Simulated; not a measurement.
Species: Li+. Configuration: [He] (the NIST ground configuration).

Calculated with a radial shooting solver on a logarithmic mesh with Libxc functionals: scalar-relativistic Kohn-Sham, PBEsol, spin-polarised, spherical densities, point nucleus.

Energy parts (hartree):
total: -7.19721
kinetic: 7.14784
electron-nucleus: -16.01627
Hartree: 3.26530
exchange-correlation: -1.59408

Orbitals (lengths in bohr, moments of r in powers of bohr):
\begin{tabular}{lrrr}
orbital & occ. & eigenvalue (hartree) & <1/r> \\ \hline
1s & 2 & -2.19924 & 2.669 \\
\end{tabular}

The highest occupied level is 1s at -59.844 eV. The density falls to 0.001 e/bohr^3 at r = 1.86 bohr. Summed over all electrons, <r^2> = 0.9256 bohr^2, which gives a Langevin (diamagnetic) susceptibility term of -0.733 x 10^-6 cm^3/mol.

Timing: the calculation behind this needed 0.05 s of wall time on one thread (processor not recorded).
